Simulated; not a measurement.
Consider the ligand exchange at the Si–C bond: `O=C([SiH3])[SeH]` + `F[SiH2]N[SiH3]` → `F[SiH2]N([SiH3])[SiH3]` + `O=C[SeH]`.

Calculated with an electronic-structure code (gas phase, PBE0-D4/def2-TZVP geometries, no zero-point term in ΔE). CBS: MP2 limit from def2 TZ/QZ plus the TZ coupled-cluster correction, frozen cores. This one scheme is used for every species. DFT in def2-TZVPP. For Se outer-core shells are correlated without core-valence functions, which leaves a few kJ/mol of doubt a bond. Scalar relativity is left out up to krypton. Each species was taken in one conformer, which may not be the lowest.

`O=C([SiH3])[SeH]`:

Cartesian coordinates in Å:
```
O 0.120 -0.157 -2.120
C -0.298 -0.093 -1.002
Si 0.899 0.092 0.497
Se -2.226 -0.189 -0.682
H 0.138 0.215 1.764
H 1.754 -1.119 0.516
H 1.715 1.305 0.253
H -2.103 -0.054 0.774
```

`F[SiH2]N[SiH3]`:

```xyz
10

F     1.283   -0.962   -1.992
Si   -0.053   -0.213   -1.524
N     0.145    0.623   -0.050
Si   -0.060    0.016    1.560
H    -0.375    0.755   -2.596
H    -1.079   -1.262   -1.343
H     0.524    1.558   -0.126
H     1.228   -0.044    2.301
H    -0.624   -1.350    1.432
H    -0.990    0.878    2.338
```

`F[SiH2]N([SiH3])[SiH3]`:

Z-matrix (Å, degrees):
```
Si
N 1 1.713
F 1 1.599 2 111.2
H 1 1.482 2 108.1 3 117.5
H 1 1.479 2 111.1 3 -118.1
Si 2 1.743 1 121.3 3 75.7
Si 2 1.744 1 119.9 3 -101.8
H 6 1.486 2 110.4 1 126.0
H 6 1.485 2 111.2 1 -113.8
H 6 1.485 2 107.6 1 6.2
H 7 1.487 2 107.3 1 166.0
H 7 1.486 2 111.5 1 -74.8
H 7 1.485 2 110.6 1 46.2
```

`O=C[SeH]`:

Cartesian coordinates in Å:
```
O -0.924 -0.848 1.261
C -0.225 -0.474 0.375
Se -0.142 1.367 -0.190
H 0.440 -1.136 -0.208
H 0.850 1.092 -1.238
```

Problem. Is it downhill or uphill in electronic energy at CCSD(T)/CBS, and by how much? (Best estimate.)

Solution. Computed: Downhill: ΔE = -60.6 kJ/mol.

Problem. What do these levels give: PBE-D4, r2SCAN-D4, ωB97X-V, PBE0, HF/def2-TZVPP, MP2/def2-TZVPP, CCSD/def2-TZVPP, CCSD(T)/def2-TZVPP, HF/def2-QZVPP, MP2/def2-QZVPP, SCS-MP2/def2-QZVPP, HF/CBS(def2)? (An estimate is asked.)

Solution. The calculation gave: PBE-D4 -49.7, r2SCAN-D4 -57.5, ωB97X-V -62.3, PBE0 -54.2, HF/def2-TZVPP -70.5, MP2/def2-TZVPP -65.8, CCSD/def2-TZVPP -65.2, CCSD(T)/def2-TZVPP -62.9, HF/def2-QZVPP -71.4, MP2/def2-QZVPP -64.8, SCS-MP2/def2-QZVPP -65.3, HF/CBS(def2) -71.5 kJ/mol.

Largest T1 diagnostic among the species: 0.015.

The D4 term adds −6.4 kJ/mol with B3LYP and −3.6 kJ/mol with PBE0; it sums over pairs of atoms, weighted by their polarisabilities, and B3LYP, whose exchange is more repulsive, gets the larger term. From PBE to PBE0 (25 % exact exchange), in def2-TZVPP and without D4, ΔE moves by −8.6 kJ/mol.

B3LYP here is the variant with VWN-RPA as its local correlation; programs differ in this.

Wall times of runs on species here (5 to 13 atoms): PBE-D4/def2-TZVPP single point (4 runs), 1.9 to 3.4 s each on 2 to 4 threads; r2SCAN-D4/def2-TZVPP single point (4 runs), 4.2 to 6.5 s each on 2 to 4 threads; wB97X-V/def2-TZVPP single point (4 runs), 6.5 to 11 s each on 2 to 4 threads; MP2/def2-QZVPP single point (3 runs), 16 to 29 s each on 2 to 4 threads; PBE0-D4/def2-TZVP relaxation (4 runs), 10 s to 2.8 min each on 2 to 4 threads, plus one NVIDIA H100 GPU for one of the runs; PBE0-D4/def2-TZVP vibrational analysis (3 runs), 46 s to 3.6 min each on 2 to 4 threads, plus one NVIDIA H100 GPU for one of the runs. They ran on various AMD EPYC and Arm Neoverse processors. The hosts and some GPUs were shared, so the times are rough. The program was a development build.
